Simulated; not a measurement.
mer-MnBr3(THF)3 (C₁₂H₂₄Br₃MnO₃). Charge 0, multiplicity 5. Geometry PBE-D4/def2-SVP, basis def2-TZVP.

| run | HOMO (eV) | LUMO (eV) |
| --- | --- | --- |
| A | -6.56 | -3.81 |
| B | -5.17 | -4.03 |
| C | -5.67 | -4.36 |
| D | -9.10 | -2.05 |

LC-ωPBE has ω = 0.4 bohr⁻¹. Single mean-field runs in def2-TZVP are fitted with def2-universal-jkfit. No other spin state of charge 0 was run.

HOMO and LUMO are taken over both spins.

Q: The runs used LC-ωPBE, PBE, PBE0, r2SCAN. Estimate which is which.

A: A PBE0 (25 % exact exchange); B PBE (0 % exact exchange); C r2SCAN (0 % exact exchange); D LC-ωPBE (range-separated). Exact exchange lowers occupied and raises empty levels; among semilocal functionals meta-GGAs tend to open the gap a little, and such runs are hard to tell apart. The gap grows from 1.14 eV (PBE) to 7.05 eV (LC-ωPBE). At PBE0-D4/def2-TZVP, r2SCAN-D4/def2-TZVP, LC-ωPBE/def2-TZVP the charge 0 quintet is spin-contaminated (final ⟨S²⟩ up to 6.20, 6.00 for a pure state).

Cost: 4 timed runs behind this (inputs of 43 atoms) took 9.5 to 19 s of wall time each, on one NVIDIA H100 GPU, with 4 threads of AMD EPYC 7R13. The hosts and some GPUs were shared, so the times are rough. The program was a development build.
